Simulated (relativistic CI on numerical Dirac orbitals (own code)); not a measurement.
# One change at a time: Rg¹⁰⁰⁺

Base calculation: Dirac-Coulomb-Breit CI, separate exchange-only KLI orbitals for each configuration, model QED, unscaled Slater integrals.

Configurations in the expansion (outside the closed core [Ne]): 3s, 3p, 3d, 4s, 4p, 4d, 4f, 5s, 5p, 5d, 5f, 5g, 6s, 6p, 6d, 7s, 7p. Levels of other configurations are missing.

Variants: (1) valence Slater integrals scaled by 0.9; (2) configuration mixing switched off. Shifts of the energy above 3s ²S1/2, in eV, for the lowest level and the first level of each name with at least 55 % of one term (blank where a level changes its place among those of its configuration and J or its character, or is not in the variant):

```
    Level     Base  Δ(1)  Δ(2)
 3s ²S1/2      0.0   0.0   0.0
3p ²P°1/2    301.5   0.0  +0.3
3p ²P°3/2   3228.2   0.0  -0.2
 3d ²D3/2   3536.2   0.0  -0.1
 3d ²D5/2   4075.2   0.0  -0.3
 4s ²S1/2   9293.3   0.0  -0.4
4p ²P°1/2   9413.9   0.0  -0.4
4p ²P°3/2  10605.2   0.0  -0.3
 4d ²D3/2  10721.4   0.0  -0.3
 4d ²D5/2  10954.5   0.0  -0.3
4f ²F°5/2  11006.8   0.0  -0.3
4f ²F°7/2  11109.5   0.0  -0.3
 5s ²S1/2  13338.3   0.0  -0.4
5p ²P°1/2  13397.4   0.0  -0.5
5p ²P°3/2  13991.2   0.0  -0.3
 5d ²D3/2  14047.8   0.0  -0.3
 5d ²D5/2  14167.8   0.0  -0.3
5f ²F°5/2  14194.1   0.0  -0.3
5f ²F°7/2  14247.2   0.0  -0.3
 5g ²G7/2  14250.5   0.0  -0.3
 5g ²G9/2  14281.5   0.0  -0.3
 6s ²S1/2  15444.6   0.0  -0.4
```

At this charge energies of transitions that change n are usually good to better than 1 %, and those within a shell (Δn = 0) to a few per cent.

Ionisation energy from the two ground configurations alone: base 19863.4 eV.

Run times: 3 timed runs behind this took 1.6 s of wall time each, on one thread (processor not recorded).
